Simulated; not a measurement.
Start from `[CH3][AlH][CH](F)S` and change one atom or group to get `N[SiH2]C(F)S`.

PBE0-D4/def2-TZVP geometries, multiplicity 1. Each molecule was computed in one conformer, which needn't be the lowest. `[CH3][AlH][CH](F)S` holds a close contact that its SMILES doesn't draw: S···Al 2.59 Å.

```tsv
property	`[CH3][AlH][CH](F)S`
HOMO–LUMO gap (PBE/def2-TZVPP) / eV	4.76
HOMO energy (ωB97M-V/def2-TZVPP) / eV	-9.44
HOMO energy (B3LYP/def2-TZVPP) / eV	-7.06
ideal-gas entropy at 298 K and 1 bar (rigid rotor, harmonic PBE0-D4/def2-TZVP) / J/(mol·K)	366
HOMO–LUMO gap (B3LYP/def2-TZVPP) / eV	6.38
HOMO energy (PBE0/def2-TZVPP) / eV	-7.26
```

Give the same properties after the change, and the shifts. (An estimate is asked.)

The calculation gave: 
```csv
property,`N[SiH2]C(F)S`,shift
HOMO–LUMO gap (PBE/def2-TZVPP) / eV,5.26,0.50
HOMO energy (ωB97M-V/def2-TZVPP) / eV,-9.46,-0.02
HOMO energy (B3LYP/def2-TZVPP) / eV,-7.00,0.06
"ideal-gas entropy at 298 K and 1 bar (rigid rotor, harmonic PBE0-D4/def2-TZVP) / J/(mol·K)",361,-5
HOMO–LUMO gap (B3LYP/def2-TZVPP) / eV,6.84,0.46
HOMO energy (PBE0/def2-TZVPP) / eV,-7.24,0.02
```

Modes under 60 cm⁻¹, often nearly free rotors, make the harmonic entropy too high.

Positive LUMOs are unbound, so they and the gaps depend on the basis.

B3LYP here is the variant with VWN-RPA as its local correlation; programs differ in this.

Wall-clock times of runs on species here (11 atoms): PBE0-D4/def2-TZVPP single point (2 runs), 1.9 to 3.5 s each; B97M-V/def2-TZVPP single point (2 runs), 4.4 to 10 s each; PBE0-D4/def2-TZVP relaxation (2 runs), 28 to 34 s each; PBE0-D4/def2-TZVP vibrational analysis (2 runs), 88 s to 2.7 min each. They ran on 4 threads of Arm Neoverse V1 or Intel Xeon 6975P-C. The hosts were shared, and the program was a development build.
